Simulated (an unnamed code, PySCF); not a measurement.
Al(H)(Me)(Et) (C3H9Al), SMILES [CH3][AlH][CH2]C.

The structure is a stationary point at r2SCAN-D4/def2-SVP. The structure was generated by enumeration; whether it is a known compound was not checked. One conformer was computed; it need not be the lowest.

Vertical ionisation energy (IE) and electron affinity (EA) in eV. Rows of orbital energies are one-electron estimates. Where ΔSCF, EOM or ADC give a negative EA the extra electron is unbound and the value depends on the basis.

```
level                                                                       IE     EA
------------------------------------------------------------------------  ----  -----
−ε(HOMO), −ε(LUMO), B3LYP/def2-TZVP (PySCF)                               7.12   1.09
−ε(HOMO), −ε(LUMO), PBE/def2-TZVP (PySCF)                                 6.08   1.63
ΔSCF, CAM-B3LYP/def2-SVPD (unnamed code), final states of multiplicity 2 and 2  9.54  -0.74
ΔSCF, PBE/def2-SVPD (unnamed code), final states of multiplicity 2 and 2           …      …
```

Q: Some entries are withheld; supply them. (Estimate from the structure and the level; the computed values follow.)

A: 
- ΔSCF, PBE/def2-SVPD (unnamed code), final states of multiplicity 2 and 2, IE: 9.07
- ΔSCF, PBE/def2-SVPD (unnamed code), final states of multiplicity 2 and 2, EA: -0.54

Q: What vertical singlet–triplet gap does ΔSCF give with CAM-B3LYP/def2-SVPD (unnamed code) and with PBE/def2-SVPD (unnamed code)? (Estimate from the structure and the level; the computed values follow.)

A: 5.04 and 4.42 eV (triplet above singlet where positive).
